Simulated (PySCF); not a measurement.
Ionisation energy along the 14-electron series

Calculated with PySCF 2.14 and a two-component X2C-1e Hamiltonian (Gaussian nucleus, no Breit or QED terms), each ion in its own even-tempered basis scaled to its charge; GMP2 freezes 1s2 and drops the highest virtual spinors. Values in eV. NIST values: (m) measured, (s) semi-empirical, (t) theoretical.

| ion | configuration | GHF (spin-free) | GMP2 (spin-free) | GHF (screened spin-orbit) | GMP2 (screened spin-orbit) | NIST |
| --- | --- | --- | --- | --- | --- | --- |
| Rn(72+) | [Ne] 3s2 3p2 | 9094.1 | 9095.0 | 9619.9 | 9621.7 | 9610 ± 70 (t) |
| Fr(73+) | [Ne] 3s2 3p2 | 9347.9 | 9348.9 | 9906.5 | 9908.3 | 9890 ± 90 (t) |
| Ra(74+) | [Ne] 3s2 3p2 | 9605.7 | 9606.7 | 10199.0 | 10200.8 | 10190 ± 90 (t) |

Between Z = 86 and Z = 88 the GMP2 (screened spin-orbit) value grows as Z to the power 2.54.
